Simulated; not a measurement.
All-electron atom: Es68+ in [Ar] 3d10 4s2 4p1. All-electron calculation, scalar-relativistic Kohn-Sham, PBE, spin-unpolarised, spherical densities, point nucleus. Program: a radial shooting solver on a logarithmic mesh with Libxc functionals.

Normalised radial functions P(r) = r R(r), r in bohr:

| r | 3s | 4s |
|---|---|---|
| 0.001308 | 0.8371 | 0.4929 |
| 0.001463 | 0.8857 | 0.5214 |
| 0.00165 | 0.9380 | 0.5520 |
| 0.00186 | 0.9900 | 0.5824 |
| 0.002097 | 1.0406 | 0.6119 |
| 0.002346 | 1.0855 | 0.6380 |
| 0.002645 | 1.1298 | 0.6636 |
| 0.002982 | 1.1684 | 0.6858 |
| 0.003336 | 1.1975 | 0.7023 |
| 0.003761 | 1.2190 | 0.7141 |
| 0.00424 | 1.2279 | 0.7183 |
| 0.004781 | 1.2209 | 0.7130 |
| 0.005348 | 1.1973 | 0.6977 |
| 0.006029 | 1.1502 | 0.6683 |
| 0.006798 | 1.0771 | 0.6233 |
| 0.007604 | 0.9821 | 0.5653 |
| 0.008573 | 0.8486 | 0.4843 |
| 0.009666 | 0.6800 | 0.3823 |
| 0.0109 | 0.4748 | 0.2588 |
| 0.01219 | 0.2506 | 0.1244 |
| 0.01374 | -0.0219 | -0.0383 |
| 0.0155 | -0.3222 | -0.2165 |
| 0.01733 | -0.6191 | -0.3914 |
| 0.01954 | -0.9419 | -0.5793 |
| 0.02204 | -1.2514 | -0.7562 |
| 0.02484 | -1.5244 | -0.9072 |
| 0.02779 | -1.7223 | -1.0093 |
| 0.03133 | -1.8456 | -1.0596 |
| 0.03533 | -1.8488 | -1.0313 |
| 0.03951 | -1.7214 | -0.9208 |
| 0.04455 | -1.4296 | -0.7049 |
| 0.05023 | -0.9746 | -0.3906 |
| 0.05664 | -0.3722 | 0.0050 |
| 0.06335 | 0.2906 | 0.4175 |
| 0.07142 | 1.0535 | 0.8573 |
| 0.08053 | 1.7976 | 1.2309 |
| 0.09007 | 2.4022 | 1.4563 |
| 0.1016 | 2.8801 | 1.5034 |
| 0.1145 | 3.1258 | 1.3055 |
| 0.1291 | 3.1151 | 0.8552 |
| 0.1444 | 2.8887 | 0.2431 |
| 0.1628 | 2.4669 | -0.5324 |
| 0.1836 | 1.9403 | -1.3065 |
| 0.2053 | 1.4334 | -1.9046 |
| 0.2315 | 0.9464 | -2.3021 |
| 0.261 | 0.5640 | -2.3893 |
| 0.2943 | 0.3001 | -2.1818 |
| 0.3292 | 0.1487 | -1.7972 |
| 0.3712 | 0.0612 | -1.2984 |
| 0.4185 | 0.0216 | -0.8264 |
| 0.4681 | 0.0070 | -0.4793 |
| 0.5278 | 0.0017 | -0.2317 |
| 0.595 | 0.0003 | -0.0951 |
| 0.6709 | 0.0001 | -0.0326 |
| 0.7504 | 0.0000 | -0.0100 |
| 0.8461 | 0.0000 | -0.0023 |

3s: eigenvalue -11137.2 eV, 2 radial nodes at r = 0.0136, 0.0604 bohr, <r> = 0.130 bohr, 90 % of the charge inside 0.190 bohr. 4s: eigenvalue -5505.9 eV, 3 radial nodes at r = 0.0134, 0.0566, 0.150 bohr, <r> = 0.256 bohr, 90 % of the charge inside 0.362 bohr.

Cost: the run behind this took 0.1 s of wall time on one thread (processor not recorded).
